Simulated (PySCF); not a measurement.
Two-component Hartree-Fock for Fm⁸³⁺ (fermium, charge +83)

Start: [Ne] 3s2 3p5; 3p1/2 filled at m_j = -1/2, +1/2; 3p3/2 filled at m_j = -1/2, +1/2, +3/2. Calculated with PySCF 2.14 in an even-tempered Gaussian basis (17 s from 36 bohr⁻², ratio 2.4; 15 p from 46 bohr⁻², ratio 2.4; 4 d from 160 bohr⁻², ratio 2.6; 4 f from 240 bohr⁻², ratio 2.6): generalised Hartree-Fock with the X2C-1e Hamiltonian and a Gaussian nucleus; one run each with spin-orbit coupling (SO) switched off, then screened by Boettger's factors.

```csv
spinor shell,electrons,"ε, spin-free (eV)","ε, screened SO (eV)",weight of nominal j (screened SO),"rms radius, screened SO (bohr)"
1s1/2,2,-150837.3,-150698.2,1.000,0.0133
2s1/2,2,-35459.8,-35414.4,1.000,0.0538
2p1/2,2,-30096.8,-34556.4,1.000,0.0446
3s1/2,2,-13987.1,-13972.6,1.000,0.132
3p1/2,2,-12452.1,-13636.8,1.000,0.124
3p3/2,3,-12452.1,-12041.6,1.000,0.141
```

(1) Where does 2p3/2 lie, and what is the 2p spin-orbit splitting (screened SO)?

```csv
quantity,spin-free,screened SO
E (hartree),-25482.47252,-25644.08667
M_J,3/2,3/2
⟨J²⟩,3.750,3.750
⟨L²⟩,2.000,2.194
⟨S²⟩,0.750,0.944
```

Each row is a mean over spinors that exchange with the open shell spreads, by up to 41.012 eV (3s1/2).

Breit and QED terms are absent; they matter most for the inner s and p1/2 levels.

Densities and radii are taken from the X2C orbitals without a picture-change correction, which distorts them close to the nucleus.

Without spin-orbit coupling the j labels of p, d and f shells carry no meaning; the spin-free column gives the mean over the occupied spinors of each nl shell.

## Answers

(1) At -28614.6 eV, 5941.8 eV above 2p1/2.
